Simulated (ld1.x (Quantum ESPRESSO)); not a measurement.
# PBEsol ultrasoft dataset for Au, scalar-relativistic all-electron reference.

```json
{"Element": "Au", "Generator": "ld1.x (Quantum ESPRESSO) 7.5", "Type": "ultrasoft", "Functional": "PBEsol", "Relativity": "scalar-relativistic", "Frozen core": "[Kr] 4d10 4f14", "Valence charge": "19", "Reference configuration": "5s2 5p6 5d9 6s0 6p0 (charge +2)", "Partial waves": "5s (bound): rcut 1.20, rcutus 1.35 bohr; 6s (bound, empty): rcut 1.20, rcutus 1.35 bohr; 5p (bound): rc 1.40 bohr; 6p (bound, empty): rc 1.40 bohr; 5d (bound): rcut 1.75, rcutus 2.00 bohr; 5d channel at -1.1 Ry: rcut 1.75, rcutus 2.00 bohr", "Local potential": "all-electron potential smoothed inside 1.05 bohr (lloc = -1)", "Core correction": "a·sin(br)/r model core, default radius (core density twice the valence density)", "Augmentation charge": "PSQ, inside the norm-conserving radii"}
```

All-electron outer shells of the reference configuration (PBEsol, scalar-relativistic, ld1.x):

```tsv
shell	level (eV)	outermost node (bohr)	outermost maximum (bohr)
5s	-130.07	0.48	0.84
4f	-102.91	–	0.37
5p	-81.32	0.52	0.96
5d	-27.36	0.56	1.20
6s	-22.76	1.10	2.13
6p	-14.50	1.29	2.70
```

What the tests gave:

- Ghost test: ghost state, extra bound levels that the all-electron valence spectrum of the same l lacks: d at -36.1 eV (other channels not judged); a true bound ghost makes a file unfit for plane-wave use (spherical-Bessel basis up to 400 Ry, 20 bohr box)
- Configuration tests: test run stopped at test 1 of 7 (negative rho)
- Lowest eigenvalue of the overlap operator: 0.12 (s channel)
- Density cutoff estimated by the generator: 247 Ry

Generation and tests took about 1.4 s on one core of a shared server CPU.
